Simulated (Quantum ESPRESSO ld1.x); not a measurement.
The americium ion Am57+, 38 electrons, occupied as [Kr] 4d2 (the NIST ground configuration).

Method: scalar-relativistic Kohn-Sham, LDA (Slater exchange, VWN5 correlation), spin-polarised, spherical densities, point nucleus; open shells are filled with parallel spins first; computed with ld1.x of Quantum ESPRESSO 7.5.

Energy parts (eV):
total: -757108.6
kinetic: 917570.8
electron-nucleus: -1802575.1
Hartree: 137521.5
exchange-correlation: -9625.7

Orbitals (lengths in bohr, moments of r in powers of bohr; <r^-3> diverges for s and p1/2):
| orbital | occ. | eigenvalue (eV) | <1/r> | <r^-3> |
|---|---|---|---|---|
| 1s up | 1 | -128779 | 130.6 | - |
| 1s down | 1 | -128778 | 130.6 | - |
| 2s up | 1 | -26971.8 | 30.79 | - |
| 2s down | 1 | -26968.6 | 30.79 | - |
| 2p up | 3 | -22706.9 | 25.18 | 54610 |
| 2p down | 3 | -22704.1 | 25.18 | 54610 |
| 3s up | 1 | -9147.68 | 11.45 | - |
| 3s down | 1 | -9145.41 | 11.46 | - |
| 3p up | 3 | -7963.34 | 9.899 | 13870 |
| 3p down | 3 | -7960.87 | 9.901 | 13870 |
| 3d up | 5 | -7024.01 | 9.149 | 1501 |
| 3d down | 5 | -7020.94 | 9.149 | 1501 |
| 4s up | 1 | -4299.92 | 5.508 | - |
| 4s down | 1 | -4291.88 | 5.507 | - |
| 4p up | 3 | -3864.71 | 4.919 | 4756 |
| 4p down | 3 | -3856.79 | 4.918 | 4752 |
| 4d up | 2 | -3491.59 | 4.576 | 509.5 |
| 4d down | 0 | -3483.64 | 4.575 | 509.4 |

The highest occupied level is 4d up at -3491.6 eV. For comparison, the ionisation energy in NIST's Atomic Spectra Database is 3563 eV (theoretical). In exact Kohn-Sham theory the highest level is minus the ionisation energy; the functional's error, spin-orbit coupling or QED terms that a run lacks, the filling of open shells and the uncertainty of a tabulated value can all part the two. The density falls to 0.001 e/bohr^3 at r = 0.79 bohr. Spin moment in Bohr magnetons: 2.

Beside tabulated values, note that scalar-relativistic runs lack spin-orbit coupling.

The calculation behind this needed 0.85 s (wall time) on one thread (processor not recorded).
